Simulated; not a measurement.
Start from `C[O][Ga]([NH2])[F]` and change one atom or group to get `[NH2][Ga]([NH2])[F]`.

PBE0-D4/def2-TZVP geometries, multiplicity 1. Each molecule was computed in one conformer, which needn't be the lowest.

Scalar relativity is left out up to krypton.

```json
{"property": "size of the dipole moment (ωB97M-V/def2-TZVPP) / D", "`C[O][Ga]([NH2])[F]`": "1.65"}
{"property": "LUMO energy (B3LYP/def2-TZVPP) / eV", "`C[O][Ga]([NH2])[F]`": "-1.03"}
{"property": "HOMO energy (B3LYP/def2-TZVPP) / eV", "`C[O][Ga]([NH2])[F]`": "-7.49"}
{"property": "size of the dipole moment (PBE/def2-TZVPP) / D", "`C[O][Ga]([NH2])[F]`": "1.68"}
{"property": "LUMO energy (PBE/def2-TZVPP) / eV", "`C[O][Ga]([NH2])[F]`": "-1.62"}
{"property": "HOMO energy (PBE/def2-TZVPP) / eV", "`C[O][Ga]([NH2])[F]`": "-6.23"}
```

(1) Give the same properties after the change, and the shifts. (Estimate.)

Results:

(1) The calculation gave: 
```tsv
property	`[NH2][Ga]([NH2])[F]`	shift
size of the dipole moment (ωB97M-V/def2-TZVPP) / D	2.77	1.12
LUMO energy (B3LYP/def2-TZVPP) / eV	-0.68	0.35
HOMO energy (B3LYP/def2-TZVPP) / eV	-7.14	0.35
size of the dipole moment (PBE/def2-TZVPP) / D	2.75	1.07
LUMO energy (PBE/def2-TZVPP) / eV	-1.21	0.41
HOMO energy (PBE/def2-TZVPP) / eV	-5.93	0.30
```

Dipoles are sizes alone; their direction can turn.

Positive LUMOs are unbound, so they and the gaps depend on the basis.

B3LYP here is the variant with VWN-RPA as its local correlation; programs differ in this.

Wall times of runs on species here (8 to 10 atoms): PBE0-D4/def2-TZVPP single point (2 runs), 2.3 to 4 s each on 2 to 4 threads; B97M-V/def2-TZVPP single point, 5 s on 4 threads; PBE0-D4/def2-TZVP relaxation (2 runs), 20 to 27 s each on 2 to 4 threads, plus one NVIDIA H100 GPU for one of the runs; PBE0-D4/def2-TZVP vibrational analysis, 1.9 min on 4 threads. They ran on AMD EPYC 7R13 or Intel Xeon Platinum 8259CL. The hosts and some GPUs were shared, and the program was a development build.
